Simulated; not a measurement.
Species: Ta4+. Configuration: [Xe] 4f14 5d1.

All-electron calculation, non-relativistic Kohn-Sham, SCAN, spin-polarised, spherical densities, point nucleus; open shells are filled with parallel spins first (spin-orbit coupling, left out, can overturn this in heavy ions); meta-GGA in the generalised Kohn-Sham scheme; relativity is left out, which matters for an element this heavy. Program: a radial shooting solver on a logarithmic mesh with Libxc functionals.

Energy parts (Ry):
| part | energy |
|---|---|
| total | -29603.4194 |
| kinetic | 29595.7885 |
| electron-nucleus | -70283.2549 |
| Hartree | 11683.8481 |
| exchange-correlation | -599.8012 |

Orbitals (lengths in bohr, moments of r in powers of bohr):
| orbital | occ. | eigenvalue (Ry) | <r^4> |
|---|---|---|---|
| 1s up | 1 | -4562.907 | 8.363e-07 |
| 1s down | 1 | -4562.907 | 8.363e-07 |
| 2s up | 1 | -751.6922 | 0.0001367 |
| 2s down | 1 | -751.6899 | 0.0001367 |
| 2p up | 3 | -719.8229 | 0.00008620 |
| 2p down | 3 | -719.8203 | 0.00008620 |
| 3s up | 1 | -173.8669 | 0.004782 |
| 3s down | 1 | -173.8665 | 0.004782 |
| 3p up | 3 | -159.0474 | 0.004291 |
| 3p down | 3 | -159.0469 | 0.004291 |
| 3d up | 5 | -131.5410 | 0.002947 |
| 3d down | 5 | -131.5393 | 0.002947 |
| 4s up | 1 | -37.27819 | 0.1133 |
| 4s down | 1 | -37.27468 | 0.1132 |
| 4p up | 3 | -31.08234 | 0.1264 |
| 4p down | 3 | -31.07838 | 0.1263 |
| 4d up | 5 | -19.88860 | 0.1655 |
| 4d down | 5 | -19.88316 | 0.1652 |
| 4f up | 7 | -5.49996 | 0.5215 |
| 4f down | 7 | -5.48724 | 0.5076 |
| 5s up | 1 | -7.60597 | 3.642 |
| 5s down | 1 | -7.56049 | 3.607 |
| 5p up | 3 | -5.81979 | 5.472 |
| 5p down | 3 | -5.76133 | 5.362 |
| 5d up | 1 | -3.11598 | 17.26 |

The highest occupied level is 5d up at -42.395 eV. The density falls to 0.001 e/bohr^3 at r = 3.05 bohr. Spin moment in Bohr magnetons: 1. Virial ratio -V/T = 2.00026. The electron density at the nucleus is 2.783e+05 e/bohr^3. Summed over all electrons, <r^2> = 30.89 bohr^2, which gives a Langevin (diamagnetic) susceptibility term of -24.5 x 10^-6 cm^3/mol. The spin density at the nucleus is -0.6284 e/bohr^3 (1s -0.0168, 2s 0.0237, 3s -0.0318, 4s 0.1103, 5s -0.7138).

Empty levels of this run are not shown, since the potential may be unsettled where no density lies.

Run time: the calculation behind this took 0.31 s on one thread (processor not recorded).
